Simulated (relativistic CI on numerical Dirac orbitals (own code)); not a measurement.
Forbidden lines of Rf XXXVIII

Calculated at this level of theory: Dirac-Coulomb-Breit CI, separate exchange-only KLI orbitals for each configuration, model QED (radiative potential, 1s self-energy scaled to tabulated hydrogen-like ionisation energies), unscaled Slater integrals (own radial code, finite nucleus).

Configuration list (outside the closed core [Kr] 4d10): 4f¹⁴5s²5p⁵, 4f¹⁴5s5p⁶, 4f¹⁴5s²5p⁴5d, 4f¹⁴5s²5p⁴5f, 4f¹⁴5s5p⁵5d, 4f¹⁴5s²5p⁴5g, 4f¹⁴5s5p⁵5f, 4f¹³5s²5p⁶, 4f¹⁴5p⁶5d, 4f¹⁴5s²5p³5d5f, 4f¹⁴5s²5p⁴6s, 4f¹⁴5s5p⁵5g, 4f¹⁴5s5p⁴5d², 4f¹⁴5s²5p⁴6p, 4f¹⁴5p⁶5f, 4f¹⁴5p⁶6s, 4f¹⁴5s²5p³5f6s, 4f¹⁴5s5p⁴5d6s, 4f¹⁴5s5p⁵6s, 4f¹³5s²5p⁵5d, 4f¹⁴5s²5p⁴6d, 4f¹⁴5p⁶5g, 4f¹⁴5s²5p³5f5g, 4f¹⁴5s5p⁴5d5g, 4f¹⁴5p⁵5d², 4f¹⁴5p⁴5d³, 4f¹⁴5p⁴5d²5f, 4f¹⁴5p⁴5d²5g, 4f¹⁴5s²5p³5d6s, 4f¹⁴5s²5p²5d²6s, 4f¹⁴5s²5p²5d5f6s, 4f¹⁴5s5p³5d²6s, 4f¹⁴5s²5p²5d5g6s, 4f¹⁴5s5p³5d5f6s, 4f¹⁴5s²5p³6s², 4f¹⁴5s²5p²5d6s², 4f¹⁴5s²5p²5f6s², 4f¹⁴5s5p³5d6s², 4f¹⁴5s²5p²5g6s², 4f¹⁴5s5p³5f6s². Double excitations out of closed p, d and f shells are left out; levels of such configurations are missing from the list, as are those of other unlisted configurations, and high levels can miss mixing partners. These lack a partner that the ground configuration has and come out too high: 4f¹³5s²5p⁶, 4f¹⁴5s²5p⁴6s, 4f¹⁴5s²5p⁴6p, 4f¹³5s²5p⁵5d, 4f¹⁴5s²5p⁴6d.

| λ vac (nm) | Lower | Upper | Type | A (s⁻¹) | gf | Branching (%) |
| --- | --- | --- | --- | --- | --- | --- |
| 2.4745 | 4f¹⁴5s²5p⁵ ²P°3/2 [1] | 4f¹³5s²5p⁶ ²F°7/2 [92] | E2 | 1.09e+08 | 7.99e-05 | 2.3 |
| 2.9961 | 4f¹⁴5s²5p⁴5d ⁴F9/2 [9] | 4f¹⁴5s5p⁴5d² ⁴H13/2 [234] | E2 | 4.02e+08 | 7.58e-04 | n/a |
| 3.0377 | 4f¹⁴5s²5p⁴5d ²F7/2 [5] | 4f¹⁴5s5p⁴5d² ²G7/2 [183] | E2 | 4.04e+08 | 4.47e-04 | n/a |
| 3.0599 | 4f¹⁴5s²5p⁴5d ²D3/2 [6] | 4f¹⁴5s5p⁴5d² ⁴P1/2 [187] | E2 | 5.97e+08 | 1.68e-04 | n/a |
| 3.1421 | 4f¹⁴5s²5p⁴5d ⁴F9/2 [9] | 4f¹⁴5s5p⁴5d² ⁴H13/2 [203] | E2 | 6.83e+08 | 1.42e-03 | n/a |
| 3.2973 | 4f¹⁴5s²5p⁴5d ²F7/2 [5] | 4f¹⁴5s²5p⁴5g ⁴H11/2 [113] | E2 | 3.09e+08 | 6.04e-04 | 5.5 |
| 3.4266 | 4f¹⁴5s²5p⁴5d ⁴D5/2 [3] | 4f¹⁴5s²5p³5d5f ²G7/2 [90] | E2 | 5.60e+08 | 7.88e-04 | n/a |
| 3.4271 | 4f¹⁴5s²5p⁴5d ⁴D5/2 [3] | 4f¹⁴5s²5p³5d5f ²G9/2 [89] | E2 | 7.26e+08 | 1.28e-03 | n/a |
| 3.4464 | 4f¹⁴5s²5p⁴5d ²D3/2 [6] | 4f¹⁴5s²5p³5d5f ²P1/2 [100] | E2 | 6.95e+08 | 2.47e-04 | n/a |
| 3.4588 | 4f¹⁴5s²5p⁴5d ²D3/2 [6] | 4f¹⁴5s²5p³5d5f ²D3/2 [97] | E2 | 6.24e+08 | 4.48e-04 | n/a |
| 3.5155 | 4f¹⁴5s²5p⁴5d ⁴F9/2 [9] | 4f¹⁴5s²5p³5d5f ⁴H13/2 [118] | E2 | 5.76e+08 | 1.50e-03 | n/a |
| 7.5481 | 4f¹⁴5s²5p⁴5d ⁴D7/2 [22] | 4f¹⁴5s²5p⁴5d ²D5/2 [66] | M1 | 2.77e+07 | 1.42e-04 | 2.8 |
| 7.5671 | 4f¹⁴5s²5p⁴5d ²F7/2 [8] | 4f¹⁴5s²5p⁴5d ²F7/2 [27] | M1 | 3.35e+06 | 2.30e-05 | 11.9 |
| 7.6098 | 4f¹⁴5s²5p⁴5d ⁴F9/2 [9] | 4f¹⁴5s²5p⁴5d ²F7/2 [27] | M1 | 1.10e+07 | 7.63e-05 | 39.1 |
| 7.8010 | 4f¹⁴5s²5p⁴5d ²F7/2 [8] | 4f¹⁴5s²5p⁴5d ²G9/2 [25] | M1 | 3.01e+06 | 2.74e-05 | 11.7 |
| 7.8010 | 4f¹⁴5s²5p⁴5d ²F7/2 [8] | 4f¹⁴5s²5p⁴5d ²G9/2 [25] | E2 | 3.03e+06 | 2.77e-05 | 11.8 |
| 7.8219 | 4f¹⁴5s²5p⁴5d ²F7/2 [8] | 4f¹⁴5s²5p⁴5d ²F5/2 [24] | M1 | 2.05e+07 | 1.13e-04 | 26.0 |
| 7.8464 | 4f¹⁴5s²5p⁴5d ⁴F9/2 [9] | 4f¹⁴5s²5p⁴5d ²G9/2 [25] | E2 | 4.43e+06 | 4.09e-05 | 17.2 |
| 7.8464 | 4f¹⁴5s²5p⁴5d ⁴F9/2 [9] | 4f¹⁴5s²5p⁴5d ²G9/2 [25] | M1 | 1.31e+07 | 1.21e-04 | 51.0 |
| 7.8594 | 4f¹⁴5s²5p⁴5d ⁴D5/2 [3] | 4f¹⁴5s²5p⁴5d ²G7/2 [18] | E2 | 2.53e+06 | 1.88e-05 | 9.9 |
| 7.9286 | 4f¹⁴5s²5p⁵ ²P°3/2 [1] | 4f¹⁴5s²5p⁵ ²P°1/2 [7] | E2 | 1.18e+07 | 2.22e-05 | 26.2 |
| 7.9286 | 4f¹⁴5s²5p⁵ ²P°3/2 [1] | 4f¹⁴5s²5p⁵ ²P°1/2 [7] | M1 | 3.20e+07 | 6.03e-05 | 71.3 |
| 7.9379 | 4f¹⁴5s²5p⁴5d ²F7/2 [5] | 4f¹⁴5s²5p⁴5d ²G7/2 [18] | E2 | 4.81e+06 | 3.64e-05 | 18.8 |
| 7.9379 | 4f¹⁴5s²5p⁴5d ²F7/2 [5] | 4f¹⁴5s²5p⁴5d ²G7/2 [18] | M1 | 1.35e+07 | 1.02e-04 | 52.6 |
| 8.0401 | 4f¹⁴5s²5p⁴5d ²F7/2 [8] | 4f¹⁴5s²5p⁴5d ⁴D7/2 [22] | M1 | 9.56e+06 | 7.41e-05 | 24.4 |
| 8.0883 | 4f¹⁴5s²5p⁴5d ⁴F9/2 [9] | 4f¹⁴5s²5p⁴5d ⁴D7/2 [22] | E2 | 4.02e+06 | 3.15e-05 | 10.3 |
| 8.0883 | 4f¹⁴5s²5p⁴5d ⁴F9/2 [9] | 4f¹⁴5s²5p⁴5d ⁴D7/2 [22] | M1 | 1.29e+07 | 1.02e-04 | 33.1 |
| 8.1211 | 4f¹⁴5s²5p⁴5d ²D5/2 [11] | 4f¹⁴5s²5p⁴5d ²F7/2 [27] | E2 | 4.24e+06 | 3.36e-05 | 15.1 |
| 8.4153 | 4f¹⁴5s²5p⁴5d ²D5/2 [11] | 4f¹⁴5s²5p⁴5d ²F5/2 [24] | M1 | 1.11e+07 | 7.09e-05 | 14.1 |
| 9.1936 | 4f¹⁴5s²5p⁴5d ²D5/2 [13] | 4f¹⁴5s²5p⁴5d ⁴D7/2 [22] | M1 | 8.18e+06 | 8.29e-05 | 20.9 |

Terms are leading LS components. Brackets give the number of a level in order of energy, since labels repeat. The list gives strong lines, with weight on those to low levels, among the lowest 400 of 8548 levels, so that lines to higher ones, which can be the strongest, are missing. Levels whose partners in the same complex of configurations lie outside the list can be far off, and so can their lines. Rates are taken at the computed energies, electric ones in the length gauge.

At this charge energies of transitions that change n are usually good to better than 1 %, and those within a shell (Δn = 0) to a few per cent.

LS names give the leading component of a level, which can be under half, so a name can repeat, a term be missing and a line seem to break the LS rules.

The calculation behind this took 11 s (wall time) on one thread of Arm Neoverse V2. The host was shared with other jobs.
